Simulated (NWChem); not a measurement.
System: BNH4Cl2; SMILES of its parts ClBCl.N

Here is an NWChem input.

```
start job
memory heap 200 mb stack 900 mb global 1100 mb
geometry units angstroms noautoz
  B     -0.202868     0.542951     0.000000
  H     -0.377540     1.741773     0.000000
  Cl     0.584115    -0.071008     1.544786
  Cl     0.584115    -0.071008    -1.544786
  N     -1.666079    -0.151101     0.000000
  H     -1.557341    -1.169156     0.000000
  H     -2.193378     0.115667     0.834408
  H     -2.193378     0.115667    -0.834408
end
basis spherical
  B library 6-311g**
  H library 6-311g**
  Cl library 6-311g**
  N library 6-311g**
end
dft
  xc xpbe96 cpbe96
  iterations 150
  mulliken
end
task dft energy
```

NWChem printed, in part:

```
             Northwest Computational Chemistry Package (NWChem) 7.3.0
             --------------------------------------------------------

 CS  symmetry detected

                             Geometry "geometry" -> ""
                             -------------------------

 Output coordinates in angstroms (scale by  1.889725989 to convert to a.u.)

  No.       Tag          Charge          X              Y              Z
 ---- ---------------- ---------- -------------- -------------- --------------
    1 B                    5.0000    -0.21928422     0.54234523     0.00000000
    2 H                    1.0000    -0.39216197     1.74142729     0.00000000
    3 Cl                  17.0000     0.56677910    -0.07279082    -1.54478600
    4 Cl                  17.0000     0.56677910    -0.07279082     1.54478600
    5 N                    7.0000    -1.68353224    -0.14951628     0.00000000
    6 H                    1.0000    -1.57631790    -1.16773286     0.00000000
    7 H                    1.0000    -2.21043143     0.11804054    -0.83440800
    8 H                    1.0000    -2.21043143     0.11804054     0.83440800

 Effective nuclear repulsion energy (a.u.)     200.2609596710

      Symmetry information
      --------------------

 Group name             Cs
 Group number              2
 Group order               2
 No. of unique centers     6

  pbe96 is a nonlocal functional; adding pw91lda local functional.

                                 NWChem DFT Module
                                 -----------------

 Summary of "ao basis" -> "ao basis" (spherical)
 ------------------------------------------------------------------------------
       Tag                 Description            Shells   Functions and Types
 ---------------- ------------------------------  ------  ---------------------
 B                          6-311g**                 8       18   4s3p1d
 H                          6-311g**                 4        6   3s1p
 Cl                         6-311g**                12       26   6s5p1d
 N                          6-311g**                 8       18   4s3p1d

      Symmetry analysis of basis
      --------------------------

        a'         68
        a"         44

            General Information
            -------------------
          SCF calculation type: DFT
          Wavefunction type:  closed shell.
          No. of atoms     :     8
          No. of electrons :    50
           Alpha electrons :    25
            Beta electrons :    25
          Charge           :     0
          Spin multiplicity:     1
          Use of symmetry is: on ; symmetry adaption is: on
          Maximum number of iterations: 150
          AO basis - number of functions:   112
                     number of shells:    56
          Convergence on energy requested:  1.00D-06
          Convergence on density requested:  1.00D-05
          Convergence on gradient requested:  5.00D-04

              XC Information
              --------------
          PerdewBurkeErnzerhof Exchange Functional  1.000
            Perdew 1991 LDA Correlation Functional  1.000 local
           PerdewBurkeErnz. Correlation Functional  1.000 non-local

             Grid Information
             ----------------
          Grid used for XC integration:  medium
          Radial quadrature: Mura-Knowles
          Angular quadrature: Lebedev.
          Tag              B.-S. Rad. Rad. Pts. Rad. Cut. Ang. Pts.
          ---              ---------- --------- --------- ---------
          B                   0.85       49           8.0       434
          H                   0.35       45          11.0       434
          Cl                  1.00       88          11.0       590
          N                   0.65       49           9.0       434
          Grid pruning is: on
          Number of quadrature shells:   321
          Spatial weights used:  Erf1

      Superposition of Atomic Density Guess
      -------------------------------------

 Sum of atomic energies:        -999.79286230

      Non-variational initial energy
      ------------------------------

 Total energy =   -1001.384507
 1-e energy   =   -1776.500654
 2-e energy   =     574.855187
 HOMO         =      -0.368761
 LUMO         =       0.075441

      Symmetry analysis of molecular orbitals - initial
      -------------------------------------------------

  Numbering of irreducible representations:

     1 a'          2 a"

  Orbital symmetries:

     1 a'          2 a"          3 a'          4 a'          5 a"
     6 a'          7 a"          8 a'          9 a'         10 a"
    11 a"         12 a'         13 a'         14 a'         15 a"
    16 a'         17 a'         18 a"         19 a'         20 a'
    21 a"         22 a"         23 a'         24 a"         25 a'
    26 a'         27 a'         28 a'         29 a"         30 a"
    31 a'         32 a'         33 a'         34 a"         35 a'

     ---------------------------------------------
      Total Density - Mulliken Population Analysis
     ---------------------------------------------

    Atom       Charge   Shell Charges
 -----------   ------   -------------------------------------------------------
    1 B    5     4.72   1.13  0.86  0.30  0.68  0.93  0.29  0.36  0.17
    2 H    1     0.99   0.25  0.55  0.17  0.01
    3 Cl  17    17.41   0.78  1.19  0.91  1.08  1.00  1.00  7.42 -1.50  1.06  3.22  1.25  0.01
    4 Cl  17    17.41   0.78  1.19  0.91  1.08  1.00  1.00  7.42 -1.50  1.06  3.22  1.25  0.01
    5 N    7     7.49   1.09  0.90  0.76  0.88  1.89  0.58  1.38  0.01
    6 H    1     0.67   0.22  0.32  0.09  0.03
    7 H    1     0.66   0.22  0.32  0.08  0.03
    8 H    1     0.66   0.22  0.32  0.08  0.03

[...]
```

Level: PBE/6-311G** (spherical d). The geometry was optimised at PBE0/def2-SVP.
